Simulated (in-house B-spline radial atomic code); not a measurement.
# Binding energies in Fr⁹⁺

NIST's tabulated ground configuration is [Xe] 4f14 5d10; each binding energy is the energy of the ion with one electron taken from that subshell, relaxed, less that of the parent. All numbers are computed (Dirac-Hartree-Fock, average of configuration; Fermi nucleus of rms radius 5.6951 fm) with an all-electron radial atomic-structure program (B-spline basis), not measured. Energies include first-order Breit, QED and recoil terms.

```json
{"subshell": "1s", "X-ray name": "K", "binding energy (eV)": "101256", "-ε (eV)": "101957.2", "relaxation (eV)": "95.5"}
{"subshell": "2s", "X-ray name": "L1", "binding energy (eV)": "18770.6", "-ε (eV)": "18907.4", "relaxation (eV)": "55.6"}
{"subshell": "2p1/2", "X-ray name": "L2", "binding energy (eV)": "18031.2", "-ε (eV)": "18172.7", "relaxation (eV)": "61.0"}
{"subshell": "2p3/2", "X-ray name": "L3", "binding energy (eV)": "15155.7", "-ε (eV)": "15259.6", "relaxation (eV)": "56.0"}
{"subshell": "3p1/2", "X-ray name": "M2", "binding energy (eV)": "4451.7", "-ε (eV)": "4498.9", "relaxation (eV)": "31.0"}
{"subshell": "3p3/2", "X-ray name": "M3", "binding energy (eV)": "3792.9", "-ε (eV)": "3830.3", "relaxation (eV)": "28.2"}
{"subshell": "3d3/2", "X-ray name": "M4", "binding energy (eV)": "3261.5", "-ε (eV)": "3299.4", "relaxation (eV)": "31.7"}
{"subshell": "3d5/2", "X-ray name": "M5", "binding energy (eV)": "3126.3", "-ε (eV)": "3161.3", "relaxation (eV)": "30.8"}
{"subshell": "4s", "X-ray name": "N1", "binding energy (eV)": "1285", "-ε (eV)": "1300.3", "relaxation (eV)": "11.2"}
{"subshell": "4p1/2", "X-ray name": "N2", "binding energy (eV)": "1137.7", "-ε (eV)": "1152.7", "relaxation (eV)": "11.3"}
{"subshell": "4p3/2", "X-ray name": "N3", "binding energy (eV)": "969.6", "-ε (eV)": "981.2", "relaxation (eV)": "9.8"}
{"subshell": "4d3/2", "X-ray name": "N4", "binding energy (eV)": "731.8", "-ε (eV)": "742.6", "relaxation (eV)": "9.9"}
{"subshell": "4d5/2", "X-ray name": "N5", "binding energy (eV)": "700.5", "-ε (eV)": "710.5", "relaxation (eV)": "9.5"}
{"subshell": "4f5/2", "X-ray name": "N6", "binding energy (eV)": "387.1", "-ε (eV)": "396.8", "relaxation (eV)": "9.9"}
{"subshell": "4f7/2", "X-ray name": "N7", "binding energy (eV)": "379.7", "-ε (eV)": "389.0", "relaxation (eV)": "9.7"}
{"subshell": "5s", "X-ray name": "O1", "binding energy (eV)": "362", "-ε (eV)": "365.1", "relaxation (eV)": "2.3"}
{"subshell": "5p1/2", "X-ray name": "O2", "binding energy (eV)": "306", "-ε (eV)": "308.8", "relaxation (eV)": "2.1"}
{"subshell": "5p3/2", "X-ray name": "O3", "binding energy (eV)": "269.7", "-ε (eV)": "271.6", "relaxation (eV)": "1.6"}
{"subshell": "5d3/2", "X-ray name": "O4", "binding energy (eV)": "184.2", "-ε (eV)": "185.6", "relaxation (eV)": "1.2"}
{"subshell": "5d5/2", "X-ray name": "O5", "binding energy (eV)": "179", "-ε (eV)": "180.1", "relaxation (eV)": "1.1"}
```

Relaxation = -ε minus the binding energy without Breit, QED and recoil terms.

Emission lines follow as differences of binding energies, with λ = 12398.42 eV·Å / E:

```
 line          holes  energy (eV)  wavelength (Å)
 K-L3     1s → 2p3/2      86100.6           0.144
 K-L2     1s → 2p1/2      83225.1         0.14897
 K-M3     1s → 3p3/2      97463.4         0.12721
L3-M5  2p3/2 → 3d5/2      12029.4          1.0307
L2-M4  2p1/2 → 3d3/2      14769.7         0.83945
L1-M3     2s → 3p3/2      14977.7         0.82779
L2-N4  2p1/2 → 4d3/2      17299.4          0.7167
M5-N7  3d5/2 → 4f7/2       2746.6          4.5141
M4-N6  3d3/2 → 4f5/2       2874.4          4.3134
```

(1) What screening constant σ does Moseley's law, E = (3/4)·13.6057 eV·(Z - σ)², need for K-L3?

Moseley's non-relativistic formula needs a falling, then negative, screening constant for heavy elements, because relativity binds the 1s electron more strongly than the formula allows.

(2) What does it cost to remove both a 5p3/2 and a 5d5/2 electron?

(3) What does it cost to remove both a 3p3/2 and a 5d5/2 electron?

(4) What does it cost to remove both a 2p3/2 and a 4d5/2 electron?

Answers

(1) σ = -4.86.

(2) 470.26 eV, which is 21.6 eV more than the two single binding energies together.

(3) 3998 eV, which is 26.08 eV more than the two single binding energies together.

(4) 15909 eV, which is 52.85 eV more than the two single binding energies together.

Cost: 34 timed runs behind this took 0.92 to 1.2 s of wall time each (median 0.98 s), on one thread (processor not recorded).
